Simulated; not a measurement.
Results of a calculation; reference values are marked as such.
Question: The radium ion Ra+, configuration [Rn] 7s1 (the NIST ground configuration). Code: a radial shooting solver on a logarithmic mesh with Libxc functionals. Model: Dirac Kohn-Sham, PBE, spin-unpolarised, spherical densities, point nucleus. Some entries of the table are withheld. Estimate them.

orbital,occ.,eigenvalue (eV),<r> (bohr)
1s1/2,2,-104028.9,0.01455
2s1/2,2,-19102.04,0.06041
2p1/2,2,-18388.26,0.04921
2p3/2,4,-15311.58,0.05890
3s1/2,2,-4741.409,0.1571
3p1/2,2,-4418.462,0.1480
3p3/2,4,-3718.075,0.1655
3d3/2,4,-3200.205,0.1431
3d5/2,6,-3055.052,0.1484
4s1/2,2,(1),0.3436
4p1/2,2,-1023.999,0.3429
4p3/2,4,-845.7047,0.3786
4d3/2,4,-615.6671,0.3779
4d5/2,6,-582.5679,0.3888
4f5/2,6,-281.4904,0.3850
4f7/2,8,-273.2613,0.3907
5s1/2,2,-247.0213,0.7322
5p1/2,2,-193.8355,0.7682
5p3/2,4,-154.7449,0.8494
5d3/2,4,(2),0.9791
5d5/2,6,(3),1.010
6s1/2,2,-40.4051,1.676
6p1/2,2,-26.3522,1.910
6p3/2,4,-20.6786,2.159
7s1/2,1,-7.6969,4.307

Answer: 
(1) 4s1/2 eigenvalue (eV): -1167.254
(2) 5d3/2 eigenvalue (eV): -77.7860
(3) 5d5/2 eigenvalue (eV): -72.2391

Timing: the calculation behind this took 0.26 s on one thread (processor not recorded).
